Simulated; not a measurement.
Species: Np II. Configuration: [Rn] 5f4 6d1 7s1. Method: Dirac Kohn-Sham, LDA (Slater exchange, Perdew-Wang correlation), spin-unpolarised, spherical densities, point nucleus; open shells fill j = l - 1/2 first; computed with a radial shooting solver on a logarithmic mesh with Libxc functionals.

Normalised radial functions P(r) = r R(r) (large component), r in bohr:

| r | 6p1/2 | 5f7/2 | 6d3/2 |
|---|---|---|---|
| 0.002621 | 0.0287 | 0.0000 | 0.0002 |
| 0.003609 | 0.0396 | 0.0000 | 0.0004 |
| 0.004931 | 0.0546 | 0.0000 | 0.0007 |
| 0.00679 | 0.0757 | 0.0000 | 0.0016 |
| 0.009351 | 0.1031 | 0.0001 | 0.0033 |
| 0.01277 | 0.1344 | 0.0003 | 0.0068 |
| 0.01759 | 0.1645 | 0.0008 | 0.0140 |
| 0.02403 | 0.1773 | 0.0025 | 0.0270 |
| 0.0331 | 0.1488 | 0.0074 | 0.0499 |
| 0.04558 | 0.0535 | 0.0202 | 0.0833 |
| 0.06227 | -0.0971 | 0.0497 | 0.1186 |
| 0.08575 | -0.2305 | 0.1121 | 0.1327 |
| 0.1181 | -0.1962 | 0.2189 | 0.0859 |
| 0.1613 | 0.0596 | 0.3498 | -0.0335 |
| 0.2222 | 0.3259 | 0.4365 | -0.1639 |
| 0.3035 | 0.2133 | 0.3579 | -0.1618 |
| 0.418 | -0.2707 | 0.0426 | 0.0342 |
| 0.5756 | -0.4975 | -0.4170 | 0.2590 |
| 0.7864 | -0.0384 | -0.7798 | 0.2452 |
| 1.083 | 0.6827 | -0.8851 | -0.0619 |
| 1.48 | 0.9368 | -0.7469 | -0.4305 |
| 2.038 | 0.6628 | -0.5010 | -0.6366 |
| 2.806 | 0.2759 | -0.2759 | -0.6023 |
| 3.833 | 0.0683 | -0.1263 | -0.4192 |
| 5.279 | 0.0082 | -0.0429 | -0.2047 |
| 7.27 | 0.0004 | -0.0095 | -0.0627 |
| 9.932 | 0.0000 | -0.0012 | -0.0108 |

6p1/2: eigenvalue -37.374 eV, 4 radial nodes at r = 0.0514, 0.152, 0.354, 0.800 bohr, <r> = 1.61 bohr, 90 % of the charge inside 2.32 bohr. 5f7/2 (empty): eigenvalue -9.688 eV, 1 radial node at r = 0.432 bohr, <r> = 1.44 bohr, 90 % of the charge inside 2.35 bohr. 6d3/2: eigenvalue -8.374 eV, 3 radial nodes at r = 0.150, 0.400, 1.03 bohr, <r> = 2.85 bohr, 90 % of the charge inside 4.37 bohr.

The calculation behind this took 0.31 s on one thread (processor not recorded).
